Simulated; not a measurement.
def2 core potentials replace the inner electrons of Sn.

Species: Sn6O4(OCH3)4 (charge 0, multiplicity 1).

The numbers are results of PBE0-D3(BJ)/def2-SVP, not measurements. No frequencies were computed at this level.

Input:
```yaml
crystal:
  periodic: [false, false, false]
  atoms:
    - { symbol: Sn, position_ang: [2.56154, 0.002196, 0.003489] }
    - { symbol: Sn, position_ang: [-0.003401, 2.560353, 0.002722] }
    - { symbol: Sn, position_ang: [0.003592, -0.002824, 2.563623] }
    - { symbol: Sn, position_ang: [-2.562946, -0.000389, -0.001158] }
    - { symbol: Sn, position_ang: [-0.000273, -2.564271, -0.000178] }
    - { symbol: Sn, position_ang: [-0.006328, 0.003799, -2.560534] }
    - { symbol: O, position_ang: [1.666764, 1.672417, 1.67071] }
    - { symbol: C, position_ang: [2.485457, 2.48069, 2.482725] }
    - { symbol: H, position_ang: [2.555709, 2.055128, 3.492175] }
    - { symbol: H, position_ang: [2.066728, 3.492715, 2.554904] }
    - { symbol: H, position_ang: [3.495102, 2.546124, 2.056592] }
    - { symbol: O, position_ang: [1.153011, 1.149062, -1.151821] }
    - { symbol: O, position_ang: [1.155953, -1.160303, 1.156252] }
    - { symbol: O, position_ang: [1.664475, -1.659182, -1.671642] }
    - { symbol: C, position_ang: [2.477722, -2.477231, -2.480248] }
    - { symbol: H, position_ang: [1.855617, -3.16442, -3.065936] }
    - { symbol: H, position_ang: [3.160964, -3.063559, -1.854376] }
    - { symbol: H, position_ang: [3.067946, -1.859565, -3.167439] }
    - { symbol: O, position_ang: [-1.153277, 1.146968, 1.154824] }
    - { symbol: O, position_ang: [-1.673679, 1.676245, -1.663655] }
    - { symbol: C, position_ang: [-2.484081, 2.482973, -2.48502] }
    - { symbol: H, position_ang: [-3.542547, 2.228019, -2.341853] }
    - { symbol: H, position_ang: [-2.224976, 2.33017, -3.541392] }
    - { symbol: H, position_ang: [-2.340262, 3.542876, -2.237051] }
    - { symbol: O, position_ang: [-1.668356, -1.665601, 1.668339] }
    - { symbol: C, position_ang: [-2.477751, -2.484575, 2.479696] }
    - { symbol: H, position_ang: [-2.881996, -3.316555, 1.89035] }
    - { symbol: H, position_ang: [-3.311854, -1.902467, 2.889684] }
    - { symbol: H, position_ang: [-1.888298, -2.892244, 3.309843] }
    - { symbol: O, position_ang: [-1.154681, -1.16094, -1.153481] }
basis:
  gaussian: { orbitals: def2-svp }
hamiltonian:
  xc: pbe0
  dispersion: d3bj
relax:
  max_steps: 150
```

Output:

```
Functional definition: PBE0
4650 factors; integrals over basis functions are off by at most 3.3e-4 eV
mean field evaluation 1: about -55644.2766 eV, gradient 1.4e2 eV
mean field evaluation 2: about -55372.5099 eV, gradient 3.6e2 eV
mean field evaluation 4: about -55680.8100 eV, gradient 3.7e1 eV
mean field evaluation 8: about -55683.5488 eV, gradient 5.7e-1 eV
mean field evaluation 16: about -55683.7899 eV, gradient 1.0e-3 eV
mean field -55683.78988373 eV, -2046.3415343985 hartree, gradient 3.8e-5 eV, S^2 0.000000; 0 other end points of the search recorded, 0 dependent functions left out
reference -55683.78993172 eV, -2046.3415361622 hartree; 116, 116 occupied and 268, 268 virtual orbitals, 4650 factors
relax step   1: F+E_penalty+E_count = -55685.22610693 eV  Δ(F+E_penalty+E_count) = +0.000e0 eV  max|allowed force component| = 6.902e-1 eV/Å  Δτ_max = 0.0000 Å  (33 SCF iters, accepted)
these checks for a lower state are left out or cut short: starts, cluster_reference, orbital_swaps, neighbouring_geometries, increment
4650 factors; integrals over basis functions are off by at most 3.4e-4 eV
mean field -55684.58405435 eV, -2046.3707196307 hartree, gradient 2.7e-5 eV, S^2 0.000000; 0 other end points of the search recorded, 0 dependent functions left out
reference -55684.58409916 eV, -2046.3707212772 hartree; 116, 116 occupied and 268, 268 virtual orbitals, 4650 factors
relax step   2: F+E_penalty+E_count = -55686.09242026 eV  Δ(F+E_penalty+E_count) = -8.663e-1 eV  max|allowed force component| = 7.435e-1 eV/Å  Δτ_max = 0.1996 Å  (37 SCF iters, accepted)
these checks for a lower state are left out or cut short: starts, cluster_reference, orbital_swaps, neighbouring_geometries, increment
4650 factors; integrals over basis functions are off by at most 3.4e-4 eV
mean field evaluation 32: about -55684.6690 eV, gradient 5.8e-1 eV
mean field -55684.66999126 eV, -2046.3738777538 hartree, gradient 1.3e-5 eV, S^2 0.000000; 0 other end points of the search recorded, 0 dependent functions left out
reference -55684.67003618 eV, -2046.3738794048 hartree; 116, 116 occupied and 268, 268 virtual orbitals, 4650 factors
relax step   3: F+E_penalty+E_count = -55686.18865497 eV  Δ(F+E_penalty+E_count) = -9.623e-2 eV  max|allowed force component| = 1.774e-1 eV/Å  Δτ_max = 0.0372 Å  (34 SCF iters, accepted)
these checks for a lower state are left out or cut short: starts, cluster_reference, orbital_swaps, neighbouring_geometries, increment
4650 factors; integrals over basis functions are off by at most 3.4e-4 eV
mean field -55684.67658131 eV, -2046.3741199339 hartree, gradient 2.3e-5 eV, S^2 0.000000; 0 other end points of the search recorded, 0 dependent functions left out
reference -55684.67662592 eV, -2046.3741215732 hartree; 116, 116 occupied and 268, 268 virtual orbitals, 4650 factors
relax step   4: F+E_penalty+E_count = -55686.19729820 eV  Δ(F+E_penalty+E_count) = -8.643e-3 eV  max|allowed force component| = 1.808e-2 eV/Å  Δτ_max = 0.0213 Å  (34 SCF iters, accepted)
these checks for a lower state are left out or cut short: starts, cluster_reference, orbital_swaps, neighbouring_geometries, increment
4650 factors; integrals over basis functions are off by at most 3.4e-4 eV
mean field -55684.67734510 eV, -2046.3741480024 hartree, gradient 1.9e-5 eV, S^2 0.000000; 0 other end points of the search recorded, 0 dependent functions left out
reference -55684.67738971 eV, -2046.3741496420 hartree; 116, 116 occupied and 268, 268 virtual orbitals, 4650 factors
relax step   5: F+E_penalty+E_count = -55686.19746034 eV  Δ(F+E_penalty+E_count) = -1.621e-4 eV  max|allowed force component| = 6.714e-3 eV/Å  Δτ_max = 0.0088 Å  (26 SCF iters, accepted)
4650 factors; integrals over basis functions are off by at most 3.4e-4 eV
mean field evaluation 64: about -55684.6773 eV, gradient 5.4e-3 eV
mean field -55684.67734510 eV, -2046.3741480024 hartree, gradient 1.9e-5 eV, S^2 0.000000; 1 other end points of the search recorded, 0 dependent functions left out
reference -55684.67738971 eV, -2046.3741496420 hartree; 116, 116 occupied and 268, 268 virtual orbitals, 4650 factors
Total energy: -55686.19750495 eV, -2046.4300128466 hartree
Atom 0 at     2.511651    -0.000547     0.001508 Å, force    -0.000622     0.004178    -0.001789 eV/Å
Atom 1 at    -0.001312     2.505647     0.000901 Å, force    -0.000526     0.006073    -0.000941 eV/Å
Atom 2 at     0.003133    -0.003722     2.510954 Å, force    -0.001667     0.004959    -0.000527 eV/Å
Atom 3 at    -2.509713    -0.003600    -0.001202 Å, force    -0.001988     0.004056    -0.001086 eV/Å
Atom 4 at     0.001914    -2.515775    -0.000401 Å, force    -0.000337     0.004445    -0.001459 eV/Å
Atom 5 at    -0.002691    -0.000385    -2.510341 Å, force    -0.001601     0.005177    -0.002278 eV/Å
Atom 6 at     1.546362     1.549581     1.547572 Å, force    -0.002097    -0.006714    -0.001793 eV/Å
Atom 7 at     2.356996     2.359104     2.357840 Å, force     0.003138     0.003858     0.003181 eV/Å
Atom 8 at     2.432057     1.957925     3.385640 Å, force    -0.000027     0.000196     0.000681 eV/Å
Atom 9 at     1.956826     3.387212     2.433614 Å, force    -0.000220     0.000720    -0.000525 eV/Å
Atom 10 at     3.384946     2.433943     1.957000 Å, force     0.000847    -0.000044     0.000458 eV/Å
Atom 11 at     1.091259     1.087527    -1.090907 Å, force     0.003864    -0.003419    -0.000858 eV/Å
Atom 12 at     1.093309    -1.095990     1.090979 Å, force    -0.000635    -0.004143    -0.000633 eV/Å
Atom 13 at     1.546592    -1.544516    -1.546311 Å, force    -0.002730    -0.000418     0.005145 eV/Å
Atom 14 at     2.356001    -2.353321    -2.356984 Å, force     0.004257    -0.003888    -0.003920 eV/Å
Atom 15 at     1.750990    -3.050284    -2.965635 Å, force    -0.000378    -0.000032    -0.000443 eV/Å
Atom 16 at     3.053697    -2.962158    -1.753029 Å, force     0.000109    -0.000440     0.000339 eV/Å
Atom 17 at     2.964005    -1.747866    -3.054119 Å, force     0.000466     0.000575    -0.000146 eV/Å
Atom 18 at    -1.090661     1.085253     1.092033 Å, force    -0.000916    -0.003612     0.004487 eV/Å
Atom 19 at    -1.549158     1.547981    -1.547983 Å, force     0.003256    -0.006321     0.003604 eV/Å
Atom 20 at    -2.360179     2.358344    -2.357454 Å, force    -0.002894     0.002901    -0.003694 eV/Å
Atom 21 at    -3.432376     2.123732    -2.221407 Å, force    -0.000803     0.000234    -0.000102 eV/Å
Atom 22 at    -2.126516     2.223425    -3.430006 Å, force    -0.000657     0.000190    -0.000755 eV/Å
Atom 23 at    -2.224953     3.430640    -2.122877 Å, force     0.000225     0.000676     0.000010 eV/Å
Atom 24 at    -1.546178    -1.546482     1.546778 Å, force     0.004666    -0.000174    -0.002825 eV/Å
Atom 25 at    -2.354941    -2.357647     2.356056 Å, force    -0.003910    -0.003729     0.004060 eV/Å
Atom 26 at    -2.792808    -3.194508     1.781316 Å, force    -0.000867     0.000094    -0.000448 eV/Å
Atom 27 at    -3.192248    -1.784866     2.795587 Å, force     0.000016     0.000855     0.000726 eV/Å
Atom 28 at    -1.780020    -2.796441     3.192304 Å, force     0.000488    -0.000777    -0.000310 eV/Å
Atom 29 at    -1.090112    -1.096596    -1.091282 Å, force     0.001543    -0.005479     0.001839 eV/Å
Dipole moment:     0.008949    -0.038069     0.002512 e Å
```

Cost: roughly 25 core-minutes.
